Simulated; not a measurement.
The numbers below are computed, except where a source is named.
Species: Cm LXX. Configuration: [Ar] 3d9 (the NIST ground configuration).

Level of theory: Dirac Kohn-Sham, PBE, spin-unpolarised, spherical densities, point nucleus; open shells are shared between the two j in proportion to 2j + 1 (a radial shooting solver on a logarithmic mesh with Libxc functionals).

Energy parts (Ry):
| part | energy |
|---|---|
| total | -53521.6231 |
| kinetic | 69234.1929 |
| electron-nucleus | -129474.8557 |
| Hartree | 7386.7058 |
| exchange-correlation | -667.6661 |

Orbitals (lengths in bohr, moments of r in powers of bohr):
orbital	occ.	eigenvalue (Ry)	<r^4>	small-component weight
1s1/2	2	-9810.129	1.547e-07	1.41e-01
2s1/2	2	-2140.882	0.00002026	3.38e-02
2p1/2	2	-2080.698	0.00001143	3.38e-02
2p3/2	4	-1729.419	0.00002313	2.81e-02
3s1/2	2	-782.5373	0.0006534	1.22e-02
3p1/2	2	-756.6942	0.0005432	1.21e-02
3p3/2	4	-669.9619	0.0008749	1.06e-02
3d3/2	3.6	-632.4032	0.0005266	1.04e-02
3d5/2	5.4	-614.7950	0.0006013	9.97e-03

The highest occupied level is 3d5/2 at -8364.7 eV. Summed over all electrons, <r^2> = 0.3652 bohr^2, which gives a Langevin (diamagnetic) susceptibility term of -0.289 x 10^-6 cm^3/mol. The density falls to 0.001 e/bohr^3 at r = 0.48 bohr. For comparison, the ionisation energy in NIST's Atomic Spectra Database is 8440 eV (theoretical). In exact Kohn-Sham theory the highest level is minus the ionisation energy, but local and semilocal functionals leave it too shallow, through self-interaction and a potential that decays too fast; potentials with the right tail come closer.

Beside tabulated values, note that spin-unpolarised runs miss the spin-polarisation part of the exchange energy of open shells.

The calculation behind this took 0.06 s on one thread (processor not recorded).
